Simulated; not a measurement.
All-electron atom: Bh+ in [Rn] 5f14 6d4 7s2. All-electron calculation, scalar-relativistic Kohn-Sham, TASK exchange with Perdew-Wang LDA correlation, spin-polarised, spherical densities, finite nucleus; open shells are filled with parallel spins first (spin-orbit coupling, left out, can overturn this in heavy ions); meta-GGA in the generalised Kohn-Sham scheme; Fermi nuclear charge, rms radius 5.97 fm (estimated from 0.836 A^(1/3) + 0.57 fm). Program: a radial shooting solver on a logarithmic mesh with Libxc functionals.

Normalised radial functions P(r) = r R(r), r in bohr:

r,6p down,7s down
0.0004693,0.0015,0.0274
0.0005507,0.0019,0.0300
0.0006411,0.0024,0.0327
0.0007524,0.0031,0.0356
0.0008759,0.0039,0.0385
0.001028,0.0050,0.0417
0.001206,0.0063,0.0449
0.001404,0.0080,0.0479
0.001648,0.0102,0.0510
0.001918,0.0128,0.0537
0.002251,0.0163,0.0562
0.002642,0.0206,0.0581
0.003076,0.0258,0.0592
0.003609,0.0326,0.0593
0.004202,0.0405,0.0582
0.004931,0.0506,0.0553
0.005786,0.0629,0.0502
0.006736,0.0767,0.0432
0.007905,0.0938,0.0331
0.009203,0.1122,0.0208
0.0108,0.1336,0.0050
0.01267,0.1563,-0.0131
0.01475,0.1776,-0.0317
0.01731,0.1976,-0.0514
0.02016,0.2113,-0.0680
0.02365,0.2160,-0.0807
0.02776,0.2058,-0.0850
0.03231,0.1777,-0.0785
0.03792,0.1251,-0.0583
0.04415,0.0528,-0.0264
0.0518,-0.0426,0.0175
0.06079,-0.1458,0.0644
0.07077,-0.2327,0.1011
0.08305,-0.2871,0.1182
0.09746,-0.2774,0.1016
0.1135,-0.1938,0.0516
0.1332,-0.0336,-0.0274
0.155,0.1546,-0.1050
0.1819,0.3281,-0.1563
0.2135,0.4018,-0.1464
0.2485,0.3293,-0.0716
0.2916,0.1028,0.0533
0.3395,-0.1915,0.1673
0.3984,-0.4663,0.2230
0.4675,-0.5778,0.1735
0.5443,-0.4636,0.0357
0.6387,-0.1310,-0.1500
0.7436,0.2893,-0.2906
0.8726,0.7035,-0.3348
1.024,0.9738,-0.2469
1.192,1.0493,-0.0622
1.399,0.9558,0.1823
1.629,0.7624,0.4005
1.911,0.5270,0.5711
2.243,0.3208,0.6676
2.611,0.1813,0.6810
3.064,0.0915,0.6142
3.567,0.0413,0.4999
4.186,0.0146,0.3566
4.912,0.0047,0.2218
5.719,0.0014,0.1227
6.711,0.0003,0.0557
7.813,0.0000,0.0221
9.168,0.0000,0.0068

6p down: eigenvalue -54.249 eV, 4 radial nodes at r = 0.0484, 0.137, 0.308, 0.671 bohr, <r> = 1.31 bohr, 90 % of the charge inside 1.88 bohr. 7s down: eigenvalue -13.529 eV, 6 radial nodes at r = 0.0113, 0.0488, 0.126, 0.273, 0.562, 1.24 bohr, <r> = 2.84 bohr, 90 % of the charge inside 4.13 bohr.

Empty levels of this run are not shown, since the potential may be unsettled where no density lies.

Time and hardware: the calculation behind this needed 0.4 s of wall time on one thread (processor not recorded).
